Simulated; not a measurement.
The gradient vanishes at this geometry of ZnH2.

```xyz
3

Zn     0.0000     0.0000     0.0000
H      0.0136    -1.5341    -0.1520
H     -0.0137     1.5341     0.1520
```
Charge 0, spin multiplicity 1.

### Question
Is this stationary point a minimum or a saddle point for frozen-core CCSD(T)/def2-TZVP, restricted as run? Give the evidence from the Hessian.

### Answer
Minimum. Vibrational wavenumbers (cm⁻¹): 587, 587, 1862, 1889. Frozen core orbitals: 5, fewer than the noble-gas cores hold.
